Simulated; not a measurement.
Reactions of BClFH3Si, SMILES `B[SiH](F)Cl`.

Calculated with an electronic-structure code (gas phase, PBE0-D4/def2-TZVP geometries, no zero-point term in ΔE). CBS: MP2 limit from def2 TZ/QZ plus the TZ coupled-cluster correction, frozen cores. This one scheme is used for every species. Functionals use def2-TZVPP. B3LYP here is the variant with VWN-RPA as its local correlation; programs differ in this. For Br, Ge, Se outer-core shells are correlated without core-valence functions, which leaves a few kJ/mol of doubt a bond. Scalar relativity is left out up to krypton. Each species was taken in one conformer, which may not be the lowest. Close contacts that the SMILES don't draw, and that count in the energies: Cl···B 2.18 Å in `B[SiH](N)Cl`.

| reaction | MP2/CBS(def2) (kJ/mol) | B2PLYP (kJ/mol) | B3LYP-D4 (kJ/mol) | CCSD/CBS(def2) (kJ/mol) |
| --- | --- | --- | --- | --- |
| `B[SiH](F)Cl` + `C=CC` → `C=CC[SiH](F)Cl` + BH₃ | -37 | -25 | -25 | -27 |
| `B[SiH](F)Cl` + `NBBr` → `B[SiH](Cl)BN` + `FBr` | 494 | 466 | 447 | 476 |
| `B[SiH](F)Cl` + `C#COC=N` → `C#C[SiH](F)Cl` + `BOC=N` | -303 | -290 | -280 | -294 |
| `B[SiH](F)Cl` + `BN` → `B[SiH](Cl)BN` + H–F | 140 | 150 | 141 | 142 |
| `B[SiH](F)Cl` + `[CH3][GeH]([OH])[F]` → `[BH2][GeH]([CH3])[OH]` + `F[SiH](F)Cl` | -80 | -72 | -69 | -78 |
| `B[SiH](F)Cl` + `O[SiH3]` → `F[SiH](Cl)O[SiH3]` + BH₃ | -164 | -158 | -156 | -159 |
| `B[SiH](F)Cl` + `C[SeH]` → `C[Se][SiH](F)Cl` + BH₃ | -98 | -79 | -81 | -83 |
| `B[SiH](F)Cl` + `C[NH][GeH3]` → `B[N](C)[GeH3]` + `F[SiH2]Cl` | -190 | -185 | -181 | -179 |
| `B[SiH](F)Cl` + `[OH][GeH3]` → `B[O][GeH3]` + `F[SiH2]Cl` | -175 | -177 | -172 | -169 |
| `B[SiH](F)Cl` + `N[Si](O)(O)F` → `B[SiH](N)Cl` + `O[Si](O)(F)F` | -3 | 1 | 1 | 9 |

Problem. Give the CCSD(T)/CBS values in the same order. (Estimate.)

Solution. The calculation gave: -28, 469, -293, 136, -78, -157, -85, -182, -170, 1 kJ/mol.

Largest T1 diagnostic: 0.015, for `BOC=N`.

Wall-clock times of runs on species here (2 to 12 atoms): PBE0-D4/def2-TZVPP single point (27 runs), 0.15 to 7 s each on 2 to 4 threads, plus one NVIDIA H100 GPU for one of the runs; PBE0-D4/def2-TZVP vibrational analysis (25 runs), 1.2 s to 5.3 min each on 2 to 4 threads, plus one NVIDIA H100 GPU for one of the runs. They ran on various AMD EPYC, Arm Neoverse and Intel Xeon processors (where recorded). Some hosts and some GPUs were shared, and the program was a development build.
